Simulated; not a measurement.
input.yaml

```yaml
crystal:
  periodic: [false, false, false]
  atoms:
    - { symbol: Mo, position_ang: [0.0, 0.0, 0.0] }
    - { symbol: F, position_ang: [0.0, 0.0, 2.12] }
    - { symbol: Cl, position_ang: [2.31, 0.0, 0.0] }
    - { symbol: Cl, position_ang: [0.0, 2.31, 0.0] }
    - { symbol: Cl, position_ang: [-2.31, 0.0, 0.0] }
    - { symbol: F, position_ang: [0.0, -1.77, 0.0] }
    - { symbol: Cl, position_ang: [0.0, 0.0, -2.31] }
    - { symbol: H, position_ang: [1.2749, 1.3281, 0.6117] }
    - { symbol: H, position_ang: [0.946, 0.9855, 1.5824] }
basis:
  gaussian: { orbitals: def2-SVP }
hamiltonian:
  xc: pbe0
  dispersion: d4
relax:
  f_tol: 0.15
  max_steps: 25
  restrain:
    - { distance: [0, 7], at: 2.84, k: 30.0 }
    - { distance: [8, 1], at: 2.12, k: 30.0 }
    - { distance: [0, 1], at: 1.77, k: 30.0 }
    - { distance: [8, 7], at: 0.66, k: 30.0 }
```

Launched with:

```bash
$ dft run input.yaml --threads 4 --pin off --max-ram 5120MiB --backend cpu --events-out ev --progress --plain --runs-dir out
```

Hardware: 4 threads of Intel(R) Xeon(R) Platinum 8488C (Sapphire Rapids), with other jobs on the host.

Q: Roughly how long does this run take, and how much memory?

A: 39 s, with a peak of 0.51 GiB, for 11 ionic steps.
